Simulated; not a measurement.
Consider the ligand exchange at a B–Br bond: `BrB1C=C1` + HCl → `ClB1C=C1` + HBr.

Program: an electronic-structure code. Geometries: PBE0-D4/def2-TZVP. ΔE: electronic, gas phase. CBS: MP2 limit from def2 TZ/QZ plus the TZ coupled-cluster correction, frozen cores. This one scheme is used for every species. Functionals use def2-TZVPP. For Br outer-core shells are correlated without core-valence functions, which leaves a few kJ/mol of doubt a bond. Scalar relativity is left out up to krypton.

Task: Is it downhill or uphill in electronic energy at CCSD(T)/CBS, and by how much? (An estimate is asked.)

Result: Computed: Nearly level: ΔE = -2.1 kJ/mol.

Task: What do these levels give: LDA (SPW92), PBE-D4, r2SCAN0-D4, BHLYP-D4, ωB97M-V, PBE0, r2SCANh, BHLYP, HF/def2-SVP, HF/def2-TZVPP, SCS-MP2/def2-TZVPP, MP2/CBS(def2)? (An estimate is asked.)

Result: Computed: LDA (SPW92) -8.8, PBE-D4 -7.1, r2SCAN0-D4 -6.2, BHLYP-D4 -6.4, ωB97M-V -6.9, PBE0 -6.6, r2SCANh -6.9, BHLYP -7.9, HF/def2-SVP -13.5, HF/def2-TZVPP -6.7, SCS-MP2/def2-TZVPP -1.9, MP2/CBS(def2) -0.2 kJ/mol.

Task: What do rigid-rotor, harmonic-oscillator terms from PBE0-D4/def2-TZVP frequencies (298.15 K, 1 bar) make of the CCSD(T)/CBS value? (Estimate.)

Result: The calculation gave: ΔZPE = -0.7 kJ/mol, ΔH = -3.2 kJ/mol, ΔS = 0 J/(mol·K), ΔG = -3.2 kJ/mol.

Largest T1 diagnostic among the species: 0.010.

In def2-TZVPP, CCSD(T) changes the Hartree–Fock value by +4.1 kJ/mol (the triples alone add +0.2 kJ/mol) and MP2 changes it by +6.1 kJ/mol. Leaving LDA and LC-ωPBE aside and taking each functional with its dispersion term where it has one, the values, not all of them listed here, spread over 5.6 kJ/mol, from B97M-V to PBE-QIDH.

Wall-clock times of runs on species here (2 to 6 atoms): CCSD(T)/def2-SVP single point (4 runs), 0.1 to 3 s each; PBE0-D4/def2-TZVPP single point (4 runs), 0.2 to 2.6 s each; B97M-V/def2-TZVPP single point (4 runs), 0.7 to 8.5 s each; PBE0-D4/def2-TZVP vibrational analysis (4 runs), 1.5 to 82 s each. They ran on 2 threads of AMD EPYC 7R13 or Arm Neoverse V1 (where recorded). Some hosts were shared, so the times are rough. The program was a development build.
